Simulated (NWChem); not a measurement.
Species: C₄H₁₄Al₂O₂; SMILES of its parts [CH3][Al]([CH3])[OH].[CH3][Al]([CH3])[OH]

```xyz
22

Al     0.0000     1.4574     0.0000
Al     0.0000    -1.4574     0.0000
O      0.0000     0.0000     1.2019
H      0.0000     0.0000     2.1696
C      1.7243     2.4086     0.0000
H      1.8337     3.0685    -0.8881
H      2.5880     1.7106     0.0000
H      1.8337     3.0685     0.8881
C     -1.7243     2.4086     0.0000
H     -1.8337     3.0685    -0.8881
H     -1.8337     3.0685     0.8881
H     -2.5880     1.7106     0.0000
O      0.0000     0.0000    -1.2019
H      0.0000     0.0000    -2.1696
C      1.7243    -2.4086     0.0000
H      1.8337    -3.0685    -0.8881
H      1.8337    -3.0685     0.8881
H      2.5880    -1.7106     0.0000
C     -1.7243    -2.4086     0.0000
H     -1.8337    -3.0685    -0.8881
H     -2.5880    -1.7106     0.0000
H     -1.8337    -3.0685     0.8881
```
Atoms are numbered in this order, from 1.

Computed with NWChem. All runs use the structure optimised with PBE-D3(BJ)/def2-SVP. Not confirmed as a minimum by frequencies. B3LYP is NWChem's, with the RPA form of VWN correlation. Atomic charges in e: unrestrained fits to the electrostatic potential beside Mulliken populations; buried atoms are poorly determined by the fit.

Q: What does the run give for B3LYP/def2-SVP? Quantities: ESP Al1; Mulliken Al1; ESP Al2; Mulliken Al2; ESP O3; Mulliken O3; ESP C5; Mulliken C5; ESP C9; Mulliken C9; relative RMS misfit of the potential (%).

A: 
| Quantity | Value |
|---|---|
| ESP Al1 | 0.78 |
| Mulliken Al1 | 0.80 |
| ESP Al2 | 0.77 |
| Mulliken Al2 | 0.80 |
| ESP O3 | -0.66 |
| Mulliken O3 | -0.52 |
| ESP C5 | -0.43 |
| Mulliken C5 | -0.33 |
| ESP C9 | -0.43 |
| Mulliken C9 | -0.33 |
| relative RMS misfit of the potential (%) | 29 |
